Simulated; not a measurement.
Reactions of CH₆BFSSi, SMILES `B[Si](C)(F)S`.

Program: an electronic-structure code. Geometries: PBE0-D4/def2-TZVP. ΔE: electronic, gas phase. CCSD(T)/CBS adds triple-zeta CCSD(T) − MP2 to the extrapolated MP2 energy (def2 sets, frozen cores). This one scheme is used for every species. DFT in def2-TZVPP. For Ge outer-core shells are correlated without core-valence functions, which leaves a few kJ/mol of doubt a bond. Scalar relativity is left out up to krypton. Each species was taken in one conformer, which may not be the lowest. Close contacts that the SMILES don't draw, and that count in the energies: S···B 2.10 Å in `B[Si](C)(F)S`; S···B 2.08 Å in `B[SiH](F)S`.

| reaction | r2SCAN-D4 (kJ/mol) | B2PLYP (kJ/mol) |
| --- | --- | --- |
| `B[Si](C)(F)S` + `F[C@H]1[SiH2][C@@H]1F` → `C[SiH](F)S` + `B[SiH]1[C@@H](F)[C@@H]1F` | -12 | -21 |
| `B[Si](C)(F)S` + `[OH][GeH]([OH])[F]` → `C[O][GeH]([OH])[F]` + `B[SiH](F)S` | 112 | 106 |
| `B[Si](C)(F)S` + `[CH3][AlH][OH]` → `B[SiH](C)S` + `[OH][AlH][CH2]F` | 291 | 272 |
| `B[Si](C)(F)S` + `[NH2][GeH]([F])[Cl]` → `B[Si](C)(N)F` + `[F][GeH]([SH])[Cl]` | -1 | -19 |
| `B[Si](C)(F)S` + `[OH][AlH][OH]` → `B[O][AlH][OH]` + `C[SiH](F)S` | -144 | -168 |
| `B[Si](C)(F)S` + `C[NH][ZnH]` → `B[N](C)[ZnH]` + `C[SiH](F)S` | -166 | -185 |
| `B[Si](C)(F)S` + `CCC#CF` → `BCC#CF` + `C[Si](C)(F)S` | -52 | -67 |
| `B[Si](C)(F)S` + `C[Si](N)(O)F` → `BN[Si](C)(O)F` + `C[SiH](F)S` | -138 | -159 |
| `B[Si](C)(F)S` + `CNCN` → `BN(C)CN` + `C[SiH](F)S` | -160 | -178 |
| `B[Si](C)(F)S` + `C[SiH](C)O[SiH3]` → `B[Si](C)(C)F` + `C[SiH](S)O[SiH3]` | 26 | 9 |

Problem. Give the CCSD(T)/CBS values in the same order. (Best estimate.)

Solution. The program gave: -19, 111, 276, -16, -159, -181, -66, -154, -175, 8 kJ/mol.

Largest T1 diagnostic: 0.016, for `B[SiH]1[C@@H](F)[C@@H]1F`.

Wall-clock times of runs on species here (6 to 15 atoms): PBE0-D4/def2-TZVPP single point (27 runs), 0.45 to 8.5 s each on 2 to 4 threads, plus one NVIDIA H100 GPU for 2 of the runs; PBE0-D4/def2-TZVP vibrational analysis (17 runs), 11 s to 5.8 min each on 2 to 4 threads. They ran on various AMD EPYC, Arm Neoverse and Intel Xeon processors (where recorded). Some hosts and some GPUs were shared with other jobs. The program was a development build.
